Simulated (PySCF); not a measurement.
sulfur trioxide (O₃S), SMILES O=S(=O)=O. Atoms are numbered in the order given.

```xyz
4

O      1.4266     0.0000     0.0000
S      0.0000     0.0000     0.0000
O     -0.7133    -1.2355     0.0000
O     -0.7133     1.2355     0.0000
```

Geometry optimised at B3LYP-D3(BJ)/def2-TZVP.

Level of theory: PySCF with PBE/def2-TZVPD.

Atomic charges (e):

```tsv
atom	IAO	meta-Löwdin
O1	-0.73	-0.67
S2	2.20	2.01
O3	-0.73	-0.67
O4	-0.73	-0.67
```
